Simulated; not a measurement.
Reactions of BGeH6NSe, SMILES `B[Se][GeH2][NH2]`.

Gas-phase electronic energies from the program, PBE0-D4/def2-TZVP geometries. CBS: MP2 limit from def2 TZ/QZ plus the TZ coupled-cluster correction, frozen cores. This one scheme is used for every species, atoms too. For atomizations the MP2-based limit and the directly extrapolated one differ by several kJ/mol either way, and by 10 to 25 for some Ge, Se and Sn compounds, so smaller differences from it don't rank the levels. DFT in def2-TZVPP. Open shells (•) are unrestricted, without spin–orbit coupling. Spin–orbit coupling would lower the free atoms: a little for B; clearly for Ge, Se. Bonds to Ge, Se are less sure, by a few kJ/mol each and by 10 to 20 or more in all where they break to atoms, as the def2 sets lack core-valence functions. Scalar relativity is left out up to krypton. One conformer a species, not always the lowest.

```
                                                                  reaction  CCSD(T)/CBS(def2) (eV)
                  `B[Se][GeH2][NH2]` + NH₃ → `[NH2][GeH2][NH2]` + `B[SeH]`                    0.54
`B[Se][GeH2][NH2]` + `CN[SiH](N)F` → `[NH2][GeH2][NH][SiH](N)F` + `B[Se]C`                       ?
                             `B[Se][GeH2][NH2]` + H₂ → `B[Se][GeH3]` + NH₃                   -0.13
                           `B[Se][GeH2][NH2]` → B• + Ge• + 6 H• + N• + Se•                   32.07
                 `B[Se][GeH2][NH2]` + GeH₄ → `B[Se][GeH3]` + `[NH2][GeH3]`                    0.13
     `B[Se][GeH2][NH2]` + `CC[SiH3]` → `[NH2][GeH2][CH2][SiH3]` + `B[Se]C`                       ?
```

Fill in the missing values. (Estimate.)

The calculation gave: `B[Se][GeH2][NH2]` + `CN[SiH](N)F` → `[NH2][GeH2][NH][SiH](N)F` + `B[Se]C`: -0.11 eV; `B[Se][GeH2][NH2]` + `CC[SiH3]` → `[NH2][GeH2][CH2][SiH3]` + `B[Se]C`: +0.55 eV.

Largest T1 diagnostic: 0.014, for B•.

Wall-clock times of runs on species here (2 to 14 atoms): PBE0-D4/def2-TZVPP single point (13 runs), 0.05 to 5.5 s each on 2 to 4 threads, plus one NVIDIA H100 GPU for one of the runs; PBE0-D4/def2-TZVP vibrational analysis (11 runs), 0.15 s to 3.3 min each on 2 to 4 threads. They ran on various AMD EPYC, Arm Neoverse and Intel Xeon processors (where recorded). Some hosts and some GPUs were shared with other jobs. The program was a development build.
